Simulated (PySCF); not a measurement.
Positional isomers: propene cyano+silyl. Isolated molecules, 0 K electronic values unless said otherwise. One relaxed conformer stands for each flexible species; it need not be the lowest. Strings in code marks are SMILES.

The four lowest singlet excitations (Tamm–Dancoff). Method: M06-2X/def2-TZVP // B3LYP-D3(BJ)/def2-TZVP (PySCF). Excitations are Tamm–Dancoff values on a coarser integration grid. The basis has no diffuse functions, so Rydberg states are missing or too high.

```
state  energy (eV)  wavelength (nm)  oscillator strength
-----  -----------  ---------------  -------------------
S1            6.22              199                0.002
S2            6.25              198                0.005
S3            6.41              193                0.618
S4            7.00              177                0.000
```

Task: Name which member gives these states.
A. `C/C([SiH3])=C\C#N`
B. `C/C=C(\[SiH3])C#N`
C. `N#CC/C=C\[SiH3]`
D. `C/C(C#N)=C\[SiH3]`

Result: A, `C/C([SiH3])=C\C#N`
